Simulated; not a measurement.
Computed with an electronic-structure code on PBE0-D4/def2-TZVP structures; ΔE is electronic, products minus reactants. CCSD(T)/CBS is the MP2 limit (def2-TZVPP, def2-QZVPP) plus CCSD(T) − MP2 in def2-TZVPP, frozen cores. Functionals use def2-TZVPP. B3LYP here is the variant with VWN-RPA as its local correlation; programs differ in this. For Se outer-core shells are correlated without core-valence functions, which leaves a few kJ/mol of doubt a bond. Scalar relativity is left out up to krypton. One conformer a species, not always the lowest.

Reaction (substitution at a C–C bond): `CC[Se][SiH3]` + `NC[SeH]` → `C[Se]CN` + `C[Se][SiH3]`

`CC[Se][SiH3]`:

Cartesian coordinates in Å:
```
C -0.730 -0.531 1.973
C -0.524 0.009 0.575
Se 1.238 -0.558 -0.104
Si 1.071 0.429 -2.135
H -0.695 -1.622 1.987
H -1.706 -0.220 2.356
H 0.035 -0.159 2.659
H -0.549 1.099 0.562
H -1.281 -0.369 -0.112
H 2.329 0.125 -2.860
H -0.093 -0.103 -2.895
H 0.903 1.901 -2.006
```

`NC[SeH]`:

Z-matrix (Å, degrees):
```
C
Se 1 1.960
N 1 1.440 2 112.2
H 1 1.091 2 104.7 3 -118.3
H 1 1.095 2 105.8 3 127.9
H 2 1.469 1 95.0 3 -92.8
H 3 1.012 1 111.3 2 65.6
H 3 1.014 1 110.6 2 -174.1
```

`C[Se]CN`:

```xyz
11

C     0.408   -0.290    1.666
Se   -1.314   -0.089    0.792
C    -0.623    0.639   -0.919
N     0.185   -0.214   -1.730
H     1.036   -0.998    1.127
H     0.217   -0.681    2.664
H     0.907    0.676    1.750
H    -1.527    0.928   -1.457
H    -0.072    1.547   -0.674
H     1.068   -0.430   -1.287
H    -0.285   -1.088   -1.932
```

`C[Se][SiH3]`:

Cartesian coordinates in Å:
```
C 1.519 -0.512 -0.020
Se 0.261 -0.057 1.410
Si -1.474 0.498 0.063
H 1.136 -1.344 -0.609
H 2.446 -0.808 0.469
H 1.702 0.354 -0.652
H -2.591 0.891 0.957
H -1.882 -0.653 -0.787
H -1.116 1.631 -0.832
```

```
             level  ΔE (kJ/mol)  difference from CCSD(T)/CBS
            PBE-D4        -16.8                         -6.6
         r2SCAN-D4        -15.9                         -5.7
           PBE0-D4        -12.9                         -2.7
          B3LYP-D4        -14.9                         -4.7
           ωB97X-V        -11.0                         -0.8
           ωB97M-V        -11.5                         -1.3
            B2PLYP        -13.8                         -3.6
               PBE        -16.4                         -6.2
            r2SCAN        -15.8                         -5.6
              PBE0        -12.6                         -2.4
             B3LYP        -14.3                         -4.1
     HF/def2-TZVPP         -6.7                          3.5
    MP2/def2-TZVPP        -12.9                         -2.7
SCS-MP2/def2-TZVPP        -11.9                         -1.7
   CCSD/def2-TZVPP         -9.2                          1.0
CCSD(T)/def2-TZVPP        -11.0                         -0.8
     HF/def2-QZVPP         -6.5                          3.7
    MP2/def2-QZVPP        -12.4                         -2.2
SCS-MP2/def2-QZVPP        -11.5                         -1.3
      HF/CBS(def2)         -6.4                          3.8
     MP2/CBS(def2)        -12.1                         -1.9
    CCSD/CBS(def2)         -8.4                          1.8
       CCSD(T)/CBS        -10.2                            0
```

Largest T1 diagnostic among the species: 0.009.

From PBE to PBE0 (25 % exact exchange), in def2-TZVPP and without D4, ΔE moves by +3.8 kJ/mol. In def2-TZVPP, CCSD(T) changes the Hartree–Fock value by −4.2 kJ/mol (the triples alone add −1.8 kJ/mol) and MP2 changes it by −6.2 kJ/mol.

CCSD(T)/CBS has its own doubt, a few kJ/mol and more with outer-core shells, so smaller differences from it don't rank the levels.

Wall times of runs on species here (8 to 12 atoms): PBE-D4/def2-TZVPP single point (4 runs), 1 to 5.5 s each; B3LYP-D4/def2-TZVPP single point (4 runs), 1.8 to 10 s each; wB97X-V/def2-TZVPP single point (4 runs), 2.7 to 18 s each; wB97M-V/def2-TZVPP single point (4 runs), 3.8 to 26 s each; PBE0-D4/def2-TZVP relaxation (4 runs), 12 to 41 s each; PBE0-D4/def2-TZVP vibrational analysis (3 runs), 1.9 to 4 min each. They ran on 2 to 4 threads of AMD EPYC 9R45 or Arm Neoverse V1 (where recorded). Some hosts were shared with other jobs. The program was a development build.
